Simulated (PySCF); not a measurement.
C₆ coefficients of unlike pairs at UHF

Calculated with PySCF 2.14 from the dipole response of each species, C₆(A,B) = (3/π) ∫ α_A(iu) α_B(iu) du, in atomic units, from isotropic polarisabilities. For ions this is the dispersion term alone; charge-induced terms of lower order in 1/R come first.

| species | configuration | basis | relativity | α (bohr³) | C₆ (like pair) |
| --- | --- | --- | --- | --- | --- |
| Dy(2+) | [Xe] 4f10 (5I) | x2c-TZVPPall with one added diffuse shell each of s, p, d, f type (12s8p8d5f2g) | spin-free X2C | 7.348 | 40.07 |
| Al | [Ne] 3s2 3p1 (2P) | def2-TZVPPD (6s5p4d1f) | none | 58.99 | 528.3 |
| Cd(3+) | [Kr] 4d9 (2D) | def2-QZVPPD with the def2 core potential (28 electrons) (7s5p4d4f2g) | core potential | 3.419 | 14.85 |
| At | [Xe] 4f14 5d10 6s2 6p5 (2P) | aug-cc-pVDZ-PP with ECP60MDF (5s4p3d) | core potential | 36.45 | 432.7 |

**Question.** Estimate C₆ for At with Al.

**Answer.** The integral gives 447.9. The combination rule 2 C_A C_B / (C_A α_B/α_A + C_B α_A/α_B) gives 445.3 and the geometric mean 478.1.

No spin-orbit coupling is included.

The other pairs:

```
          pair     C₆
    Cd(3+), Al  56.75
    Al, Dy(2+)  107.7
    At, Dy(2+)  117.9
    At, Cd(3+)  65.58
Cd(3+), Dy(2+)  24.09
```
